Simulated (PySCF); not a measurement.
C2H9BFN, neutral, multiplicity 1.

```xyz
14

B      0.0988    -0.1444     0.0000
F      1.4789     0.1535     0.0000
C     -0.4004    -0.8215     1.3736
H     -1.4981    -0.9344     1.4380
H      0.0231    -1.8370     1.4578
H     -0.0661    -0.2676     2.2709
C     -0.4004    -0.8215    -1.3736
H      0.0231    -1.8370    -1.4578
H     -1.4981    -0.9344    -1.4380
H     -0.0661    -0.2676    -2.2709
N     -0.5544     1.4269     0.0000
H     -1.5761     1.4226     0.0000
H     -0.2303     1.9324     0.8283
H     -0.2303     1.9324    -0.8283
```
Charge 0, spin multiplicity 1.

Coordinates come from a B3LYP-D3(BJ)/def2-SVP optimisation.

Calculation: PBE/pcSseg-1 run with PySCF. Non-relativistic, no solvent.

Computed absolute GIAO shielding of each atom: isotropic value and principal components (ppm):
| atom | σ(iso) | σ11 | σ22 | σ33 | span |
|---|---|---|---|---|---|
| B1 | 90.5 | 78.7 | 96.3 | 96.5 | 17.8 |
| F2 | 347.1 | 304.9 | 306.3 | 430.0 | 125.1 |
| C3 | 173.8 | 164.6 | 169.8 | 187.0 | 22.4 |
| H4 | 31.7 | 28.5 | 29.7 | 36.8 | 8.3 |
| H5 | 31.0 | 27.5 | 28.8 | 36.6 | 9.1 |
| H6 | 31.6 | 28.5 | 29.4 | 37.0 | 8.6 |
| C7 | 173.8 | 164.6 | 169.8 | 187.0 | 22.4 |
| H8 | 31.0 | 27.5 | 28.8 | 36.6 | 9.1 |
| H9 | 31.7 | 28.5 | 29.7 | 36.8 | 8.3 |
| H10 | 31.6 | 28.5 | 29.4 | 37.0 | 8.6 |
| N11 | 194.4 | 183.1 | 184.7 | 215.4 | 32.3 |
| H12 | 29.2 | 24.7 | 25.9 | 37.1 | 12.4 |
| H13 | 29.1 | 24.4 | 26.1 | 36.8 | 12.4 |
| H14 | 29.1 | 24.4 | 26.1 | 36.8 | 12.4 |
